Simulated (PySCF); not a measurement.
Compound: (Cl2In-mu-NHMe)2, C2H8Cl4In2N2.
Structure used (PBE0-D3(BJ)/def2-SVP), in Å, numbered top down from 1:
```
atom  x, y, z in Å
In1   -1.2878    0.3873   -0.9888
Cl2   -1.7741    2.2673   -2.3012
Cl3   -2.5972   -1.5295   -0.6915
N4     0.7883   -0.2293   -1.3528
C5     1.0411   -1.6376   -1.6819
In6    1.4652    0.4944    0.6103
Cl7    2.7657    2.4154    0.2885
Cl8    2.0088   -1.3302    1.9773
N9    -0.6165    1.0882    0.9820
C10   -1.2859    0.5338    2.1650
H11    1.1872    0.3726   -2.0765
H12    0.5782   -1.9186   -2.6411
H13    2.1202   -1.8498   -1.7431
H14    0.6159   -2.2858   -0.9030
H15   -0.6734    2.1088    0.9971
H16   -1.2318   -0.5634    2.1452
H17   -0.8100    0.8775    3.0969
H18   -2.3504    0.8158    2.1951
```

Theory: PySCF 2.14.0, PBE0-D3(BJ)/def2-SVP geometry optimisation, gas phase, def2 core potentials past Kr.

Which atoms are bound to In1, and at what distances?

4 atoms: N4 2.196 Å, N9 2.197 Å, Cl3 2.340 Å, Cl2 2.344 Å. The nearest atom not counted as bound is H15, at 2.70 Å (others tie with it).

List the angles at In1.

```json
{"angle": "Cl2–In1–Cl3", "degrees": "127.7", "distance of the outer atoms (Å)": "4.21"}
{"angle": "Cl2–In1–N4", "degrees": "109.2", "distance of the outer atoms (Å)": "3.70"}
{"angle": "Cl3–In1–N4", "degrees": "108.7", "distance of the outer atoms (Å)": "3.69"}
{"angle": "Cl3–In1–N9", "degrees": "108.6", "distance of the outer atoms (Å)": "3.68"}
{"angle": "Cl2–In1–N9", "degrees": "108.0", "distance of the outer atoms (Å)": "3.68"}
{"angle": "N4–In1–N9", "degrees": "87.1", "distance of the outer atoms (Å)": "3.03"}
```

Describe the arrangement about In1 in numbers.

Angles from 87.1° to 127.7°; τ4 = (360° − α − β)/141° = 0.87 with α and β the two widest (0 for a square, 1 for a tetrahedron).

What are the other bond lengths?

N4–C5, N9–C10 1.468 Å. (A selection.)

Give some angles away from the centre.

In1–N4–C5 118.0°, In1–N4–In6 92.9°, Cl7–In6–Cl8 126.1°.

What are the rotational constants (commonest isotopes, rigid rotor)?

A = 546.1, B = 276.2, C = 228.0 MHz: an asymmetric top.

Charge 0, singlet. No frequency check.

On Arm Neoverse V2, one thread, no GPU, on a shared host, this took 18 min wall and 1.5 GiB of memory at its peak. That covers the optimisation of the geometry.

One conformer stands for the species.
